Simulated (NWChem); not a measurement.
```
               SMILES   formula  geometry optimised at
-  ------------------  --------  ---------------------
A   F[C@H](C#N)[SiH3]  C2H4FNSi          PBE0/def2-SVP
B          FC[SiH2]Cl  CH4ClFSi          PBE0/def2-SVP
C       C1=NC[Si@H]1F  C2H4FNSi          PBE0/def2-SVP
D  F[C@@H]1N=C[SiH2]1  C2H4FNSi          PBE0/def2-SVP
```

Problem. Rank by dipole moment, lowest first, as NWChem gives it at TPSSh/def2-SVP. Flexible species stand in one conformer each, which need not be the lowest.

Solution. C (0.77 D), B (2.23 D), D (2.68 D), A (3.32 D)
